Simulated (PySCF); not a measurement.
Isomers of C7H10.

All values: PBE0/def2-SVPD (PySCF) at GFN2-xTB geometries, gas phase, one conformer each. Core orbitals are frozen in the response; Δα² is half the sum of the squared differences of the principal polarisabilities.

Question: Rank by polarisability anisotropy Δα, lowest first.
A. `[CH2:1]=[C:2]=[C:3]([CH3:4])[CH:5]1[CH2:6][CH2:7]1` with C2–C3–C5–C6 -37°
B. `C[C@@H]1[C@H]2C[C@@H]3[C@H]2[C@H]13`
C. `[CH2:1]=[CH:2][C@H:3]([CH3:4])[C:5]#[C:6][CH3:7]` with C1–C2–C3–C4 -119°
D. `[CH2:1]=[CH:2][C@@H:3]([CH3:4])[C:5]1=[CH:6][CH2:7]1` with C1–C2–C3–C4 122°, C2–C3–C5–C6 -117°
E. `[CH2:1]=[CH:2][C:3](=[CH2:4])/[CH:5]=[CH:6]/[CH3:7]` with C1–C2–C3–C4 -148°, C2–C3–C5–C6 27°
F. `[CH3:1][CH2:2][C:3]1=[CH:4][CH:5]=[CH:6][CH2:7]1` with C1–C2–C3–C4 -119°

Answer: B (1.95 Å³), D (4.47 Å³), F (4.88 Å³), A (5.15 Å³), C (6.32 Å³), E (7.74 Å³).

Question: Rank by HOMO energy, highest first.
A. `[CH2:1]=[C:2]=[C:3]([CH3:4])[CH:5]1[CH2:6][CH2:7]1` with C2–C3–C5–C6 -37°
B. `[CH2:1]=[CH:2][C@@H:3]([CH3:4])[C:5]1=[CH:6][CH2:7]1` with C1–C2–C3–C4 122°, C2–C3–C5–C6 -117°
C. `[CH:1]#[C:2][C@@H:3]([CH3:4])[C:5](=[CH2:6])[CH3:7]` with C2–C3–C5–C6 -37°
D. `[CH2:1]=[CH:2][C:3](=[CH2:4])/[CH:5]=[CH:6]/[CH3:7]` with C1–C2–C3–C4 -148°, C2–C3–C5–C6 27°
E. `[CH3:1][CH2:2][C:3]1=[CH:4][CH:5]=[CH:6][CH2:7]1` with C1–C2–C3–C4 -119°
F. `C1C=C(CC=1C)C`

Answer: F (-5.75 eV), E (-6.05 eV), D (-6.30 eV), A (-6.51 eV), B (-6.89 eV), C (-7.15 eV).

All values together:

```tsv
SMILES	μ (D)	HOMO (eV)	LUMO (eV)	α (Å³)	Δα (Å³)
CCC1=CC=CC1	0.73	-6.05	-0.40	11.87	4.88
C=C(C)[C@@H]1[C@@H]2C[C@@H]21	0.85	-7.09	0.41	11.43	2.45
C=C=C(C)C1CC1	0.63	-6.51	0.49	12.40	5.15
C#C[C@@H](C)C(=C)C	0.94	-7.15	0.32	12.02	3.66
C=C[C@H](C)C#CC	0.44	-7.15	0.23	12.69	6.32
C[C@@H]1[C@H]2C[C@@H]3[C@H]2[C@H]13	0.18	-7.12	0.97	10.77	1.95
C=CC(=C)/C=C/C	0.63	-6.30	-0.83	13.38	7.74
C=C[C@@H](C)C1=CC1	0.79	-6.89	-0.18	12.16	4.47
CC1=CC=C(C)C1	0.74	-5.75	-0.29	12.05	5.63
```

Conformers: `[CH3:1][CH2:2][C:3]1=[CH:4][CH:5]=[CH:6][CH2:7]1` with C1–C2–C3–C4 -119°; `[CH2:1]=[C:2]([CH3:3])[C@@H:4]1[C@@H:5]2[CH2:6][C@H:7]12` with C1–C2–C4–C5 104°; `[CH2:1]=[C:2]=[C:3]([CH3:4])[CH:5]1[CH2:6][CH2:7]1` with C2–C3–C5–C6 -37°; `[CH:1]#[C:2][C@@H:3]([CH3:4])[C:5](=[CH2:6])[CH3:7]` with C2–C3–C5–C6 -37°; `[CH2:1]=[CH:2][C@H:3]([CH3:4])[C:5]#[C:6][CH3:7]` with C1–C2–C3–C4 -119°; `[CH2:1]=[CH:2][C:3](=[CH2:4])/[CH:5]=[CH:6]/[CH3:7]` with C1–C2–C3–C4 -148°, C2–C3–C5–C6 27°; `[CH2:1]=[CH:2][C@@H:3]([CH3:4])[C:5]1=[CH:6][CH2:7]1` with C1–C2–C3–C4 122°, C2–C3–C5–C6 -117°.

Cost: 9 timed runs behind this (TDDFT PBE0/def2-SVPD; inputs of 17 atoms) took 29 s to 1.9 min of wall time each (median 37 s), on one thread of various Arm Neoverse and Intel Xeon processors (where recorded). Some hosts were shared with other jobs.
